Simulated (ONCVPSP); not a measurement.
**Scattering properties, ONCV potential for Br (Z = 35)**

| Item | Value |
| --- | --- |
| Element | Br |
| Generator | ONCVPSP 4.0.1 |
| Type | optimised norm-conserving Vanderbilt (ONCV) |
| Functional | PBE |
| Relativity | scalar-relativistic |
| Frozen core | [Ar] 3d10 |
| Valence charge | 7 |
| Reference configuration | 4s2 4p5 |
| Partial waves | 4s: rc 1.55 bohr, ncon 4, nbas 8, qcut 3.9 1/bohr, 2 projectors, debl 1.6 Ha; 4p: rc 1.40 bohr, ncon 5, nbas 8, qcut 4.7 1/bohr, 2 projectors, debl 2.1 Ha; d scattering state at 0.33 Ha: rc 1.40 bohr, ncon 3, nbas 6, qcut 8.2 1/bohr, 2 projectors, debl 1 Ha |
| Local potential | polynomial inside 1.25 bohr (lpopt 5, dvloc0 6 Ha) |
| Core correction | Teter function, fcfact 5.5, rcfact 1.75 |

The phase is arctan(r·R′/R) of the radial function R(r), unwrapped; energies in Ha, scanned from -2 to 5 Ha. A pole is an energy at which the radial function vanishes at the test radius. The pseudo phase is shifted by a multiple of π to meet the all-electron one at the reference energy, and phase errors are pseudo minus all-electron; the curves can meet again beyond the range given. Levels narrower than the energy grid can be missing from the lists of poles.

Question: For each channel, where are the poles, and over which energies does the pseudopotential scatter like the atom?

Answer:

```
channel  radius (bohr)  reference energy (Ha)  poles, all-electron  poles, pseudo  unbroken range about the reference energy with phases within 0.05 rad  phase error 1 Ha above the reference energy (rad)
      s           1.58                  -0.74                 1.91           1.91                                                              below 4.8                                             -0.000
      p           1.42                  -0.29                 4.45           4.33                                                        the whole range                                             -0.000
      d           1.42                   0.33                 none          -1.48                                                             above -1.1                                             -0.001
```

Note: ghosts flagged at negative energy: p at -2909.9 eV, d at -41.2 eV; GHOST(+) flagged for s at 206.9 eV. A true bound ghost makes a file unfit for plane-wave use.

Phases in the p channel:

```tsv
E (Ha)	all-electron	pseudo
-1.98	0.871	0.866
-1.80	0.806	0.802
-1.62	0.729	0.725
-1.44	0.636	0.633
-1.26	0.524	0.522
-1.08	0.390	0.389
-0.90	0.233	0.232
-0.72	0.057	0.056
-0.54	-0.132	-0.132
-0.36	-0.320	-0.320
-0.18	-0.496	-0.496
0.00	-0.651	-0.651
0.18	-0.784	-0.784
0.36	-0.894	-0.895
0.54	-0.987	-0.987
0.72	-1.063	-1.063
0.90	-1.127	-1.127
1.08	-1.182	-1.182
1.26	-1.228	-1.228
1.44	-1.268	-1.268
1.62	-1.303	-1.303
1.80	-1.333	-1.333
1.98	-1.360	-1.360
2.16	-1.385	-1.385
2.34	-1.406	-1.407
2.52	-1.426	-1.426
2.70	-1.444	-1.445
2.88	-1.461	-1.462
3.06	-1.476	-1.478
3.24	-1.491	-1.492
3.42	-1.504	-1.506
3.60	-1.517	-1.520
3.78	-1.529	-1.533
3.96	-1.541	-1.545
4.14	-1.552	-1.558
4.32	-1.563	-1.570
4.50	-1.574	-1.583
4.68	-1.584	-1.595
4.86	-1.594	-1.608
```

The ONCVPSP run behind this took 5.3 s of wall time on one thread (processor not recorded).
